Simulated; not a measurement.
`O[SiH2][SiH](Cl)Cl` + CH₃NH₂ → `CN[SiH](Cl)Cl` + `O[SiH3]` at 700 K and 1 bar (cleavage of the Si–Si bond).

Computed with an electronic-structure code on PBE0-D4/def2-TZVP structures; ΔE is electronic, products minus reactants. CBS: MP2 limit from def2 TZ/QZ plus the TZ coupled-cluster correction, frozen cores. Each species was taken in one conformer, which may not be the lowest.

| species | CCSD(T)/CBS energy (Eh) | H − E (kJ/mol) | S (J/(mol·K)) |
| --- | --- | --- | --- |
| `O[SiH2][SiH](Cl)Cl` | -1575.43809 | 198.4 | 509.2 |
| CH₃NH₂ | -95.75281 | 207.6 | 296.6 |
| `CN[SiH](Cl)Cl` | -1304.53018 | 253.7 | 478.1 |
| `O[SiH3]` | -366.69042 | 144.6 | 321.6 |

H − E and S are ideal-gas, rigid-rotor, harmonic terms from PBE0-D4/def2-TZVP, for one conformer and one mirror image of each species. 1 Eh = 2625.50 kJ/mol, R = 8.31446 J/(mol·K).

Question: By hand: ΔE, ΔH, ΔS and ΔG.

Answer: ΔE = (-1304.53018) + (-366.69042) − (-1575.43809) − (-95.75281) = -0.02970 Eh = -78.0 kJ/mol. Δ(H − E) = 253.7 + 144.6 − 198.4 − 207.6 = -7.7, so ΔH = -85.7 kJ/mol. ΔS = 478.1 + 321.6 − 509.2 − 296.6 = -6.1 J/(mol·K). ΔG = -85.7 − 700 × (-6.1)/1000 = -81.4 kJ/mol.

Question: By hand: the equilibrium constant, and the temperature at which ΔG would vanish if ΔH and ΔS stayed fixed.

Answer: log₁₀ K = −ΔG/(RT ln 10) = 6.1. ΔG = 0 at ΔH/ΔS = 14049 K, far beyond where these terms or the molecules hold.

The number of gas molecules stays the same, so ΔS is small and ΔH decides. A doubt of 5 kJ/mol in ΔE shifts log₁₀ K by 0.4 here. Other conformers and mirror images would add mixing entropy, several J/(mol·K) or more a flexible species. Modes under 60 cm⁻¹, often nearly free rotors, make the harmonic entropy too high. These are equilibria of isolated gas molecules and say nothing of rates. Largest T1 diagnostic: 0.011 (customary marks: 0.02 for closed shells, 0.045 for open ones).

Wall-clock times of runs on species here (6 to 10 atoms): PBE0-D4/def2-TZVP relaxation (4 runs), 4.4 to 56 s each; PBE0-D4/def2-TZVP vibrational analysis (4 runs), 22 s to 2.4 min each. They ran on 2 to 4 threads of Intel Xeon Platinum 8488C (where recorded). Some hosts were shared with other jobs. The program was a development build.
